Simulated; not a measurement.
Consider the redistribution: `[SiH3]C1=CS1` + `Cl[Si](Cl)(Cl)I` → `Cl[SiH2]C1=CS1` + `Cl[SiH](Cl)I`.

Gas-phase electronic energies from the program, PBE0-D4/def2-TZVP geometries. CCSD(T)/CBS is the MP2 limit (def2-TZVPP, def2-QZVPP) plus CCSD(T) − MP2 in def2-TZVPP, frozen cores. Functionals use def2-TZVPP. Elements past krypton have def2 core potentials. For I outer-core shells are correlated without core-valence functions, which leaves a few kJ/mol of doubt a bond. Each species was taken in one conformer, which may not be the lowest.

CCSD(T)/CBS gives -6.6 kJ/mol.

Task: Another level gave -0.3 kJ/mol. Which?
A. revPBE-D4/def2-TZVPP
B. BHLYP/def2-TZVPP
C. HF/def2-TZVPP
D. r2SCAN0/def2-TZVPP

Result: A. revPBE-D4 -0.3, r2SCAN0 -7.5, HF/def2-TZVPP -17.4, BHLYP -12.6 kJ/mol.

Largest T1 diagnostic among the species: 0.013.

The D4 term adds +6.3 kJ/mol with B3LYP and +3.1 kJ/mol with PBE0; it sums over pairs of atoms, weighted by their polarisabilities, and B3LYP, whose exchange is more repulsive, gets the larger term. Leaving LDA and LC-ωPBE aside and taking each functional with its dispersion term where it has one, the values, not all of them listed here, spread over 8.6 kJ/mol, from B2PLYP to revPBE-D4. LDA lies +4.9 kJ/mol from PBE without D4. In def2-TZVPP, CCSD(T) changes the Hartree–Fock value by +9.9 kJ/mol (the triples alone add +1.8 kJ/mol) and MP2 changes it by +12.4 kJ/mol.

B3LYP here is the variant with VWN-RPA as its local correlation; programs differ in this.

CCSD(T)/CBS has its own doubt, a few kJ/mol and more with outer-core shells, so smaller differences from it don't rank the levels.

Wall-clock times of runs on species here (5 to 8 atoms): revPBE-D4/def2-TZVPP single point (4 runs), 0.65 to 3.2 s each on 2 to 4 threads; LC-wPBE/def2-TZVPP single point (2 runs), 3.1 to 4.4 s each on 2 threads; PBE0-D4/def2-TZVP relaxation (4 runs), 9 to 69 s each on 2 to 4 threads; PBE0-D4/def2-TZVP vibrational analysis (4 runs), 22 s to 3.8 min each on 2 to 4 threads. They ran on AMD EPYC 9R45 or Arm Neoverse V1 (where recorded). Some hosts were shared with other jobs. The program was a development build.
